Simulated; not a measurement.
# Worked example: the barrier

An elementary step of CH₈BNO, closed shell (BNH₄ ([BH2][NH2]) + CH₄O ([CH3][OH]) → CH₅BO ([BH2][O][CH3]) + NH₃ (still joined by a long B–N bond); bonds formed: B1–O6, N2–H5; bonds broken: H5–O6; bonds weakened to dative contacts: B1–N2). “Start” is the structure reached by relaxing down from the saddle towards the reactants; PBE0-D4/def2-TZVP structures. The saddle:

```csv
atom,x (Å),y (Å),z (Å)
B1,-0.9467,-0.3682,0.2651
N2,0.0447,-1.2720,1.0704
H3,-1.1418,-0.7628,-0.8591
H4,-1.9076,-0.0057,0.8906
H5,0.6536,-0.1061,0.7638
O6,0.1396,0.8059,0.2346
C7,0.6480,1.2307,-1.0127
H8,-0.1766,-1.4512,2.0390
H9,0.3569,-2.1234,0.6280
H10,1.5004,1.8914,-0.8424
H11,0.9578,0.3802,-1.6298
H12,-0.1284,1.7811,-1.5473
```

Program: an electronic-structure code. Basis: def2-TZVPP and def2-QZVPP. Cores are frozen in the correlated methods.

Energies in eV:

| quantity | saddle | start |
| --- | --- | --- |
| Hartree–Fock, triple zeta (X = 3) | -5349.22600 | -5350.50356 |
| Hartree–Fock, quadruple zeta (X = 4) | -5349.48269 | -5350.77092 |
| MP2 correlation, X = 3 | -21.37173 | -20.65347 |
| MP2 correlation, X = 4 | -22.82866 | -22.11379 |
| CCSD(T) correlation, X = 3 | -23.14542 | -22.52350 |

(1) Work out the barrier at the basis limit: extrapolate Hartree–Fock as E(X) = E∞ + A exp(−7.88 √X) and the MP2 correlation as E(X) = E∞ + B X^−2.97 (the exponents that Neese and Valeev fitted for def2-TZVPP and QZVPP), then add CCSD(T) − MP2 in triple zeta.

No T1 diagnostic of these runs exceeds 0.012.

## Answers

(1) Each step is linear, so take the differences first (saddle − start): Hartree–Fock 1.27756 (X = 3) and 1.28823 (X = 4); MP2 correlation -0.71826 and -0.71487; CCSD(T) correlation -0.62192.
Two points give E∞ = E(4) + w [E(4) − E(3)], with w = 1/(exp(7.88 (2 − √3)) − 1) = 0.1377 for Hartree–Fock and w = 1/((4/3)^2.97 − 1) = 0.7407 for the correlation.
Hartree–Fock: 1.28823 + 0.1377 × 0.01067 = 1.2897 eV.
MP2 correlation: -0.71487 + 0.7407 × 0.00339 = -0.7124 eV.
CCSD(T) − MP2: -0.62192 − (-0.71826) = 0.0963 eV.
Sum: 1.2897 + (-0.7124) + 0.0963 = 0.6736 eV, or 15.53 kcal/mol. Plain CCSD(T) in triple zeta gives 0.6556 eV, so the larger basis shifts the result by 0.0180 eV.

The step is the kind of ligand exchange by which a precursor binds to a hydroxyl group, or is hydrolysed, in atomic layer deposition of oxides.

Labels in which every atom is bracketed show which atoms are joined, not bond orders.

For scale, one of the runs: CCSD(T)/def2-TZVPP, 236 basis functions, launched by `dft run in.yaml --threads 4 --pin off --events-out ev --progress --plain --max-ram 9574MiB`. The run took 2.1 min on 4 CPU threads of an Intel Xeon (shared host), with 4.6 GiB of host memory at its peak.
